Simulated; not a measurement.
Consider the hydrogenolysis of the Si–C bond: `C[SiH2]CB(F)F` + H₂ → `FB(F)C[SiH3]` + CH₄.

Isolated molecules relaxed with PBE0-D4/def2-TZVP; ΔE leaves out vibrations. CBS: MP2 limit from def2 TZ/QZ plus the TZ coupled-cluster correction, frozen cores. This one scheme is used for every species. DFT in def2-TZVPP. One conformer a species, not always the lowest.

`C[SiH2]CB(F)F`:

Cartesian coordinates in Å:
```
C -1.139 -1.127 -0.878
Si 0.318 -0.988 0.282
C 0.448 0.754 1.007
B 0.653 1.823 -0.086
F 1.856 2.222 -0.471
F -0.368 2.368 -0.734
H -1.212 -2.138 -1.287
H -1.045 -0.430 -1.714
H -2.073 -0.904 -0.358
H 1.583 -1.304 -0.438
H 0.177 -1.950 1.409
H 1.284 0.745 1.712
H -0.482 0.929 1.555
```

H₂:

```xyz
2

H    -0.084    0.124    0.342
H     0.084   -0.124   -0.342
```

`FB(F)C[SiH3]`:

Z-matrix (Å, degrees):
```
C
Si 1 1.887
B 1 1.546 2 112.5
H 1 1.093 2 106.7 3 121.8
H 1 1.093 2 106.6 3 -121.7
H 2 1.486 1 110.2 3 -60.0
H 2 1.486 1 109.5 3 -179.9
H 2 1.486 1 110.2 3 60.2
F 3 1.324 1 122.0 2 89.5
F 3 1.324 1 122.0 2 -88.7
```

CH₄:

Z-matrix (Å, degrees):
```
C
H 1 1.090
H 1 1.090 2 109.5
H 1 1.090 2 109.5 3 -120.0
H 1 1.090 2 109.5 3 120.0
```

```csv
level,ΔE (eV)
PBE-D4,-0.22
PBE0-D4,-0.24
HF/CBS(def2),-0.49
MP2/CBS(def2),-0.18
```

Task: What does CCSD(T)/CBS give? (Best estimate.)

Result: the program gave: -0.24 eV. The listed levels differ from it by 0.02, 0.00, -0.25, 0.06 eV.

Largest T1 diagnostic among the species: 0.012.

In def2-TZVPP, CCSD(T) changes the Hartree–Fock value by +0.23 eV (the triples alone add +0.04 eV) and MP2 changes it by +0.28 eV. The D4 term adds +0.10 eV with B3LYP and +0.05 eV with PBE0; it sums over pairs of atoms, weighted by their polarisabilities, and B3LYP, whose exchange is more repulsive, gets the larger term.

B3LYP here is the variant with VWN-RPA as its local correlation; programs differ in this.

CCSD(T)/CBS has its own doubt, a few kJ/mol and more with outer-core shells, so smaller differences from it don't rank the levels.

Wall-clock times of runs on species here (2 to 13 atoms): PBE0-D4/def2-TZVP vibrational analysis (2 runs), 0.15 to 1.7 s each on 2 threads; PBE-D4/def2-TZVPP single point (4 runs), 0.1 to 5.5 s each on 2 to 4 threads, plus one NVIDIA H100 GPU for one of the runs; CCSD(T)/def2-TZVPP single point (4 runs), 0.1 s to 2 min each on 2 to 4 threads, plus one NVIDIA H100 GPU for one of the runs; PBE0-D4/def2-TZVP relaxation (4 runs), 0.15 to 32 s each on 2 to 4 threads, plus one NVIDIA H100 GPU for one of the runs. They ran on AMD EPYC 7R13 or Arm Neoverse V1 (where recorded). Some hosts and some GPUs were shared, so the times are rough. The program was a development build.
